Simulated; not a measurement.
Basis sets compared for Co2(CO)6(mu-MeCCtBu) (C₁₃H₁₂Co₂O₆). Total charge 0; singlet. Geometry r2SCAN-D4/def2-SVP. The program on 2 threads of AMD EPYC 7R13 on a shared host and a share (18 GiB) of an NVIDIA H100 80GB HBM3; times are rough, and most runs start from earlier orbitals.

```tsv
atom	x (Å)	y (Å)	z (Å)
Co1	-1.786	0.521	0.204
C2	-1.825	1.450	1.729
O3	-1.846	2.032	2.720
C4	-3.402	-0.231	-0.027
O5	-4.423	-0.715	-0.228
C6	-1.883	1.827	-0.962
O7	-1.972	2.695	-1.714
Co8	-0.517	-1.284	1.240
C9	0.186	-0.557	2.725
O10	0.678	-0.125	3.669
C11	0.550	-2.653	0.971
O12	1.235	-3.555	0.771
C13	-1.996	-2.140	1.758
O14	-2.952	-2.679	2.099
C15	-0.723	-0.869	-0.671
C16	-0.900	-1.692	-1.890
C17	0.098	0.032	-0.085
C18	1.380	0.786	-0.327
C19	2.561	-0.167	-0.069
C20	1.490	2.005	0.595
C21	1.414	1.235	-1.800
H22	-0.986	-1.043	-2.778
H23	-0.030	-2.355	-2.042
H24	-1.802	-2.320	-1.838
H25	3.509	0.338	-0.316
H26	2.599	-0.474	0.987
H27	2.486	-1.075	-0.688
H28	0.680	2.724	0.394
H29	2.452	2.519	0.438
H30	1.430	1.711	1.654
H31	1.363	0.371	-2.480
H32	2.352	1.775	-2.006
H33	0.580	1.912	-2.036
```

The 6-31G sets use Cartesian d functions. B3LYP takes the VWN-RPA correlation. Single mean-field runs in def2-TZVP are fitted with def2-universal-jkfit. The restricted singlet is unstable towards broken spin symmetry in Hartree–Fock (as tested in another run); at PBE-D4/def2-TZVP, B3LYP-D4/6-31G, B3LYP-D4/def2-TZVP, PBE0-D4/def2-SVP and others this wasn't settled.

Binding counts from free atoms (Co quartet, C triplet, O triplet, H doublet) in the same basis, without a counterpoise term.

```json
{"level": "PBE-D4/def2-SVP", "functions": "388", "energy (Eh)": "-3717.1651", "HOMO (eV)": "-5.58", "LUMO (eV)": "-3.25", "binding per atom (eV)": "5.28", "wall time": "16 s"}
{"level": "B3LYP-D4/6-31G", "functions": "253", "energy (Eh)": "-3719.0497", "HOMO (eV)": "-6.47", "LUMO (eV)": "-2.49", "binding per atom (eV)": "4.65", "wall time": "13 s"}
{"level": "PBE0-D4/def2-SVP", "functions": "388", "energy (Eh)": "-3717.0263", "HOMO (eV)": "-6.62", "LUMO (eV)": "-2.14", "binding per atom (eV)": "4.95", "wall time": "20 s"}
```

**Question.** Estimate the rows for PBE-D4/def2-TZVP, B3LYP-D4/def2-TZVP, PBE0-D4/def2-TZVP.

**Answer.** 
```csv
level,functions,energy (Eh),HOMO (eV),LUMO (eV),binding per atom (eV),wall time
PBE-D4/def2-TZVP,751,-3718.6282,-5.76,-3.42,5.16,11 s
B3LYP-D4/def2-TZVP,751,-3720.1564,-6.55,-2.53,4.82,17 s
PBE0-D4/def2-TZVP,751,-3718.4769,-6.74,-2.26,4.87,17 s
```
